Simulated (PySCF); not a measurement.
**Polarisability and C₆ of Ds¹⁰⁴⁺ (darmstadtium, charge +104)**

[He] 2s2 2p2, high-spin 3P determinant. Computed with PySCF 2.14 in an uncontracted even-tempered set (17 s from 110 bohr⁻², ratio 2.2; 10 p from 140 bohr⁻², ratio 2.2; 5 d from 510 bohr⁻², ratio 2.4; 5 f from 770 bohr⁻², ratio 2.4; 4 g from 1200 bohr⁻², ratio 2.4), with no relativity, point nucleus. Coupled (time-dependent) response in atomic units; α is the mean over directions.

| method | mean α (bohr³) | α xx, yy, zz | C₆ (like pair) | S(−4) |
| --- | --- | --- | --- | --- |
| UHF | 0.0001327 | 0.0001646, 0.0001168, 0.0001168 | 2.117e-07 | 6.496e-07 |
| PBE0 | 0.0001286 | 0.0001618, 0.0001120, 0.0001120 | 2.019e-07 | 5.986e-07 |

S(−4) is the Cauchy moment in α(ω) = α(0) + S(−4) ω² + …

Spin-orbit coupling is absent.

α(iu) at UHF:

```tsv
u (hartree)	α(iu) (bohr³)
0	0.0001327
2.00	0.0001302
4.00	0.0001232
8.00	0.0001019
12.0	7.990e-05
16.0	6.188e-05
20.0	4.839e-05
30.0	2.852e-05
40.0	1.900e-05
60.0	1.098e-05
100	6.375e-06
```

A single London oscillator, α(iu) = α/(1 + u²/ω²), gives C₆ = (3/4) ω α². Matching the computed C₆ needs ω = 4 × 2.117e-07 / (3 × 0.0001327²) = 16.0 hartree.

For an ion, C₆ is the dispersion term alone; charge-induced terms of lower order in 1/R come first.

The components differ because the open shell of this determinant is not spherical; for a pure term their mean is the scalar polarisability.

A non-relativistic calculation at this Z misses sizeable relativistic shifts. Spin-orbit coupling is strong in this species (close to jj coupling), so the high-spin LS determinant is a model state, not a physical level.
